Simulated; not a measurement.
Basis-set extrapolation for CH$_{7}$BOSi$_{2}$ (PBE0-D4/def2-TZVP geometry, frozen core, the Gaussian-basis code of the program). Multiplicity 1, RHF reference.

|  | def2-TZVPP | def2-QZVPP |
| --- | --- | --- |
| HF | -719.372832 | -719.397649 |
| MP2 correlation | -0.753507 | -0.806130 |
| CCSD(T) correlation | -0.841437 | not run |

Energies in hartree. Use E(X) = E(∞) + A·exp(−7.88·√X) for Hartree–Fock and E(X) = E(∞) + B·X^(−2.97) for correlation, with X = 3 and 4, and add CCSD(T) minus MP2 of the smaller set to the MP2 limit.

Problem. What is the CCSD(T) energy at the basis-set limit?

Solution. HF limit: -719.397649 + (-0.024817) × 0.13774 = -719.40107. MP2 limit: -0.806130 + (-0.052623) × 0.74074 = -0.84511. Higher-order term: -0.841437 − (-0.753507) = -0.08793. Total: -720.33411 hartree, 314.6 kJ/mol below CCSD(T)/def2-TZVPP.

Wall times of runs on this molecule (12 atoms): PBE0-D4/def2-TZVPP single point, 3.4 s; CCSD(T)/def2-TZVPP single point, 2.9 min. They ran on 4 threads of Arm Neoverse V2. The hosts were shared, so the times are rough. The program was a development build.
